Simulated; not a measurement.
Isolated molecules relaxed with PBE0-D4/def2-TZVP; ΔE leaves out vibrations. CCSD(T)/CBS adds triple-zeta CCSD(T) − MP2 to the extrapolated MP2 energy (def2 sets, frozen cores). This one scheme is used for every species. Functionals use def2-TZVPP. def2 core potentials past Kr. For Sn outer-core shells are correlated without core-valence functions, which leaves a few kJ/mol of doubt a bond. One conformer a species, not always the lowest.

Consider the ligand exchange at the Sn–N bond: `C[N](C)[SnH]([OH])[F]` + NH₃ → `[NH2][SnH]([OH])[F]` + `CNC`.

CCSD(T)/CBS gives -1.2 kJ/mol.

Q: Another level gave -6.6 kJ/mol. Which?
A. HF/def2-TZVPP
B. MP2/def2-TZVPP
C. CCSD/def2-TZVPP
D. PBE/def2-TZVPP

A: C. CCSD/def2-TZVPP -6.6, PBE -11.6, HF/def2-TZVPP -21.0, MP2/def2-TZVPP -1.3 kJ/mol.

Largest T1 diagnostic among the species: 0.014.

The D4 term adds +9.2 kJ/mol with B3LYP and +5.4 kJ/mol with PBE0; it sums over pairs of atoms, weighted by their polarisabilities, and B3LYP, whose exchange is more repulsive, gets the larger term. In def2-TZVPP, CCSD(T) changes the Hartree–Fock value by +17.3 kJ/mol (the triples alone add +2.9 kJ/mol) and MP2 changes it by +19.7 kJ/mol.

B3LYP here is the variant with VWN-RPA as its local correlation; programs differ in this.

CCSD(T)/CBS has its own doubt, a few kJ/mol and more with outer-core shells, so smaller differences from it don't rank the levels.

Wall times of runs on species here (4 to 14 atoms): PBE0-D4/def2-TZVPP single point (4 runs), 0.46 to 3 s each on 2 threads, plus one NVIDIA H100 GPU for one of the runs; PBE0-D4/def2-TZVP vibrational analysis (3 runs), 7.5 s to 2 min each on 2 threads. They ran on AMD EPYC 7R13 or Arm Neoverse V2 (where recorded). Some hosts and some GPUs were shared with other jobs. The program was a development build.
